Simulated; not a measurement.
Species: the molybdenum ion Mo2+. Configuration: [Ar] 3d10 4s2 4p5.75 4d4 4f0.25 (fractional occupations, a model configuration).

Calculated with a radial shooting solver on a logarithmic mesh with Libxc functionals: scalar-relativistic Kohn-Sham, PBE, spin-polarised, spherical densities, finite nucleus; open shells are filled with parallel spins first (spin-orbit coupling, left out, can overturn this in heavy ions); Fermi nuclear charge, rms radius 4.4091 fm.

Energy parts (Ry):
| part | energy |
|---|---|
| total | -8094.76483 |
| kinetic | 8346.28573 |
| electron-nucleus | -19447.77238 |
| Hartree | 3252.70212 |
| exchange-correlation | -245.98030 |

Orbitals (lengths in bohr, moments of r in powers of bohr; r(max) is where P^2 peaks):
orbital	occ.	eigenvalue (Ry)	r(max)
1s up	1	-1458.463	0.02287
1s down	1	-1458.461	0.02287
2s up	1	-207.3409	0.1296
2s down	1	-207.3037	0.1296
2p up	3	-185.5246	0.1036
2p down	3	-185.4954	0.1036
3s up	1	-36.58672	0.3836
3s down	1	-36.56513	0.3837
3p up	3	-29.43843	0.3771
3p down	3	-29.41401	0.3772
3d up	5	-17.81192	0.3225
3d down	5	-17.77528	0.3227
4s up	1	-6.33786	0.9898
4s down	1	-6.12175	0.9842
4p up	3	-4.42704	1.071
4p down	2.75	-4.19163	1.063
4d up	4	-1.76054	1.336
4d down	0	-1.51487	1.326
4f up	0.25	-0.39185	5.251
5s up	0	-1.43261	2.549
5p up	0	-1.03923	3.041

The highest occupied level is 4f up at -5.331 eV. The configuration is held as typed, so some empty levels lie below it. The density falls to 0.001 e/bohr^3 at r = 3.59 bohr.

Timing: the run behind this took 0.19 s of wall time on one thread (processor not recorded).
